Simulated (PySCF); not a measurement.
# How methods differ on the ionisation energy of Fr⁵⁶⁺

Fr⁵⁶⁺ [Ar] 3d10 4s2 4p1 (2P) → Fr⁵⁷⁺ [Ar] 3d10 4s2 (1S), as a difference of total energies. All numbers are calculated (PySCF 2.14, scalar relativity by spin-free X2C-1e, in an uncontracted even-tempered set (18 s from 7.7 bohr⁻², ratio 2.5; 14 p from 10 bohr⁻², ratio 2.5; 8 d from 18 bohr⁻², ratio 2.5; 4 f from 48 bohr⁻², ratio 2.7; 4 g from 72 bohr⁻², ratio 2.7)). Correlated levels: outer shells: [Ne] frozen; virtual orbitals above 40 to 60 times the deepest correlated orbital energy dropped. The calculations carry no spin-orbit coupling.

```
                method  ionisation energy (eV)
                   UHF                  3466.7
                   LDA                  3470.0
                   PBE                  3469.4
                  PBE0                  3469.0
                r2SCAN                  3468.9
                M06-2X                  3467.9
                 TPSSh                  3468.7
    MP2 (outer shells)                  3467.8
SCS-MP2 (outer shells)                  3467.7
```

A first-order spin-orbit estimate (lowest level to lowest level, LS coupling) adds 138.5 eV.

Breit and QED terms and the two-electron picture change are absent.

First order in ζ underestimates the shift of j = l − 1/2 levels at high Z.

For comparison: 3635 ± 5 eV (theoretical estimate listed by NIST; NIST Atomic Spectra Database, ionization energies).
